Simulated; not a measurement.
All-electron atom: Os II in [Xe] 4f14 5d6 6s0.75 5f0.25 (fractional occupations, a model configuration).

Calculated with a radial shooting solver on a logarithmic mesh with Libxc functionals: scalar-relativistic Kohn-Sham, PBE, spin-unpolarised, spherical densities, finite nucleus; Fermi nuclear charge, rms radius 5.4126 fm.

Energy parts (eV):
total: -469403.50
kinetic: 520054.75
electron-nucleus: -1162456.47
Hartree: 182191.94
exchange-correlation: -9193.72

Orbitals (lengths in bohr, moments of r in powers of bohr):
orbital  occ.  eigenvalue (eV)    <1/r>
1s          2        -73855.66    90.42
2s          2        -12871.41    21.17
2p          6        -11212.13    19.05
3s          2        -3002.754    7.845
3p          6        -2515.288    7.212
3d         10        -1969.871    6.804
4s          2        -641.2035    3.345
4p          6        -481.2601    3.033
4d         10        -282.4333    2.707
4f         14         -61.5459    2.241
5s          2        -101.0802    1.335
5p          6         -60.4553    1.127
5d          6         -15.6036   0.7521
5f       0.25          -1.7391  0.09825
6s       0.75         -14.3424   0.4615

The highest occupied level is 5f at -1.739 eV. The density falls to 0.001 e/bohr^3 at r = 4.06 bohr. The electron density at the nucleus is 1.789e+06 e/bohr^3 (large components only). Summed over all electrons, <r^2> = 86.89 bohr^2, which gives a Langevin (diamagnetic) susceptibility term of -68.8 x 10^-6 cm^3/mol.

Run time: the run behind this needed 0.26 s (wall time) on one thread (processor not recorded).
